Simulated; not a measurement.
`C[SiH](Cl)[SeH]` → `ClC[SiH2][SeH]`  (isomerisation)

Computed with an electronic-structure code on PBE0-D4/def2-TZVP structures; ΔE is electronic, products minus reactants. CBS: MP2 limit from def2 TZ/QZ plus the TZ coupled-cluster correction, frozen cores. DFT in def2-TZVPP. B3LYP here is the variant with VWN-RPA as its local correlation; programs differ in this. For Se outer-core shells are correlated without core-valence functions, which leaves a few kJ/mol of doubt a bond. Scalar relativity is left out up to krypton. Each species was taken in one conformer, which may not be the lowest.

```csv
level,ΔE (kJ/mol),difference from CCSD(T)/CBS
PBE-D4,173.7,-5.3
PBE0-D4,178.5,-0.5
B3LYP-D4,176.5,-2.5
ωB97X-V,176.8,-2.2
ωB97M-V,180.5,1.5
B2PLYP,177.9,-1.1
r2SCAN,182.5,3.5
B3LYP,174.3,-4.7
HF/def2-TZVPP,178.6,-0.4
MP2/def2-TZVPP,184.1,5.1
SCS-MP2/def2-TZVPP,178.0,-1.0
CCSD/def2-TZVPP,177.1,-1.9
HF/def2-QZVPP,178.7,-0.3
MP2/def2-QZVPP,185.7,6.7
HF/CBS(def2),178.7,-0.3
CCSD/CBS(def2),179.8,0.8
CCSD(T)/CBS,179.0,0
```

Largest T1 diagnostic among the species: 0.009.

From PBE to PBE0 (25 % exact exchange), in def2-TZVPP and without D4, ΔE moves by +4.9 kJ/mol.

CCSD(T)/CBS has its own doubt, a few kJ/mol and more with outer-core shells, so smaller differences from it don't rank the levels.

Wall-clock times of runs on species here (9 atoms): PBE-D4/def2-TZVPP single point (2 runs), 1.4 to 2.4 s each; CCSD(T)/def2-TZVPP single point (2 runs), 53 s to 2.3 min each. They ran on 4 threads of Arm Neoverse V1 or Intel Xeon Platinum 8581C. The hosts were shared, so the times are rough. The program was a development build.
